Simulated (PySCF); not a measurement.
Someone meant to run MP2/STO-3G in PySCF on diethylamine (C4H11N), singlet, geometry from GFN2-xTB.

Here is a job for PySCF.
```python
from pyscf import gto, scf, mp

mol = gto.Mole()
mol.atom = '''
C     2.28793488   -0.62971732    0.05843204
C     0.97889408    0.06014179    0.41390614
N     0.01613583   -0.10312717   -0.66049650
C    -1.21787884    0.64077655   -0.47850775
C    -2.10878818   -0.00609987    0.57774295
H     2.10201764   -1.67465373   -0.17445240
H     2.74636224   -0.15883979   -0.80929770
H     2.98377511   -0.57157531    0.89148122
H     1.16993213    1.12675942    0.63932789
H     0.79054210   -0.14681560    0.81845615
H     0.45249906    0.17867285   -1.53367834
H    -1.03058666    1.69486633   -0.20034246
H    -1.74571866    0.63425830   -1.43585579
H    -1.67942816    0.09801198    1.57038076
H    -2.22557056   -1.06346691    0.35737618
H    -3.08753859    0.46701373    0.57618956
'''
mol.basis = 'sto-3g'
mol.verbose = 4
mol.build()

mf = scf.RHF(mol)
mf.kernel()

pt = mp.MP2(mf)
pt.kernel()
print('E(MP2) = %.10f' % pt.e_tot)
```

It wrote (shortened):

```
PySCF version 2.14.0

[INPUT] verbose = 4
[INPUT] num. atoms = 16
[INPUT] num. electrons = 42
[INPUT] charge = 0
[INPUT] spin (= nelec alpha-beta = 2S) = 0
[INPUT] symmetry False subgroup None
[INPUT] Mole.unit = angstrom
[INPUT] Symbol           X                Y                Z      unit          X                Y                Z       unit  Magmom
[INPUT]  1 C      2.287934880000  -0.629717320000   0.058432040000 AA    4.323570314040  -1.189993270695   0.110420552500 Bohr   0.0
[INPUT]  2 C      0.978894080000   0.060141790000   0.413906140000 AA    1.849841716158   0.113651511741   0.782169245876 Bohr   0.0
[INPUT]  3 N      0.016135830000  -0.103127170000  -0.660496500000 AA    0.030492299493  -0.194882107301  -1.248157491234 Bohr   0.0
[INPUT]  4 C     -1.217878840000   0.640776550000  -0.478507750000 AA   -2.301457460503   1.210892186544  -0.904248595982 Bohr   0.0
[INPUT]  5 C     -2.108788180000  -0.006099870000   0.577742950000 AA   -3.985032114920  -0.011527083695   1.091775945898 Bohr   0.0
[INPUT]  6 H      2.102017640000  -1.674653730000  -0.174452400000 AA    3.972237648605  -3.164636903181  -0.329667257773 Bohr   0.0
[INPUT]  7 H      2.746362240000  -0.158839790000  -0.809297700000 AA    5.189872472447  -0.300163700783  -1.529351006240 Bohr   0.0
[INPUT]  8 H      2.983775110000  -0.571575310000   0.891481220000 AA    5.638517775194  -1.080120795463   1.684655350993 Bohr   0.0
[INPUT]  9 H      1.169932130000   1.126759420000   0.639327890000 AA    2.210851310029   2.129266712074   1.208154615896 Bohr   0.0
[INPUT] 10 H      0.790542100000  -0.146815600000   0.818456150000 AA    1.493908058939  -0.277441274814   1.546657968466 Bohr   0.0
[INPUT] 11 H      0.452499060000   0.178672850000  -1.533678340000 AA    0.855099295023   0.337642752395  -2.898232025778 Bohr   0.0
[INPUT] 12 H     -1.030586660000   1.694866330000  -0.200342460000 AA   -1.947526535030   3.202833181447  -0.378592380522 Bohr   0.0
[INPUT] 13 H     -1.745718660000   0.634258300000  -1.435855790000 AA   -3.298930157943   1.198574479232  -2.713374197471 Bohr   0.0
[INPUT] 14 H     -1.679428160000   0.098011980000   1.570380760000 AA   -3.173659268282   0.185215799126   2.967589547686 Bohr   0.0
[INPUT] 15 H     -2.225570560000  -1.063466910000   0.357376180000 AA   -4.205718829295  -2.009661202437   0.675343103643 Bohr   0.0
[INPUT] 16 H     -3.087538590000   0.467013730000   0.576189560000 AA   -5.834602334126   0.882528046112   1.088840464234 Bohr   0.0

nuclear repulsion = 196.00791700647
number of shells = 26
number of NR pGTOs = 108
number of NR cGTOs = 36
basis = sto-3g
ecp = {}

******** <class 'pyscf.scf.hf.RHF'> ********
method = RHF
initial guess = minao
damping factor = 0
level_shift factor = 0
DIIS = <class 'pyscf.scf.diis.CDIIS'>
diis_start_cycle = 1
diis_space = 8
diis_damp = 0
SCF conv_tol = 1e-09
SCF conv_tol_grad = None
SCF max_cycles = 50
direct_scf = True
direct_scf_tol = 1e-13
Set gradient conv threshold to 3.16228e-05
Initial guess from minao.
init E= -210.538693744672
  HOMO = -0.205399589867258  LUMO = 0.397096943402126  gap/eV = 16.39477
cycle= 1 E= -208.636080757842  delta_E=  1.9  |g|= 0.294  |ddm|= 4.66
  HOMO = -0.253337569636746  LUMO = 0.571924282969788  gap/eV = 22.45652
cycle= 2 E= -208.668242468164  delta_E= -0.0322  |g|= 0.0738  |ddm|= 0.49
  HOMO = -0.311792525462151  LUMO = 0.55663090538146  gap/eV = 23.63101
cycle= 3 E= -208.67033782228  delta_E= -0.0021  |g|= 0.0194  |ddm|= 0.133
  HOMO = -0.305199903286162  LUMO = 0.559946263401568  gap/eV = 23.54183
cycle= 4 E= -208.670522237565  delta_E= -0.000184  |g|= 0.00274  |ddm|= 0.0457
  HOMO = -0.305071163911265  LUMO = 0.560598937710206  gap/eV = 23.55608
cycle= 5 E= -208.670527971079  delta_E= -5.73e-06  |g|= 0.000661  |ddm|= 0.00976
  HOMO = -0.305353141204681  LUMO = 0.560396610752241  gap/eV = 23.55825
cycle= 6 E= -208.670528307189  delta_E= -3.36e-07  |g|= 0.0001  |ddm|= 0.00261
  HOMO = -0.305333992775265  LUMO = 0.560417046072981  gap/eV = 23.55829
cycle= 7 E= -208.670528314598  delta_E= -7.41e-09  |g|= 1.86e-05  |ddm|= 0.000375
  HOMO = -0.305334735447445  LUMO = 0.560417261627145  gap/eV = 23.55831
cycle= 8 E= -208.670528314817  delta_E= -2.2e-10  |g|= 5.4e-06  |ddm|= 4.63e-05
  HOMO = -0.305334376651921  LUMO = 0.560416692691005  gap/eV = 23.55829
Extra cycle  E= -208.670528314834  delta_E= -1.72e-11  |g|= 2.29e-06  |ddm|= 1.14e-05
converged SCF energy = -208.670528314834

******** <class 'pyscf.mp.mp2.RMP2'> ********
nocc = 21, nmo = 36
E(RMP2) = -208.910514287623  E_corr = -0.239985972788611
E(SCS-RMP2) = -208.937162827544  E_corr = -0.266634512709159
E_corr(same-spin) = -0.0246330630428936
E_corr(oppo-spin) = -0.215352909745717
E(MP2) = -208.9105142876
```

Task: Find the mistake and give the fix.

Result: Atom 10 was placed far too close to atom 2. The run ends without an error, but with the wrong result: -208.91051 Eh against -210.02342 Eh for the correct input (698.4 kcal/mol). Signs: nuclear repulsion 196.01 Eh in place of 191.44 Eh; MP2 correlation energy -0.2400 Eh in place of -0.2519 Eh. Mend: move it back to a bonding distance.
```diff
-H     0.79054210   -0.14681560    0.81845615
+    H     0.56033413   -0.39976352    1.31290617
```
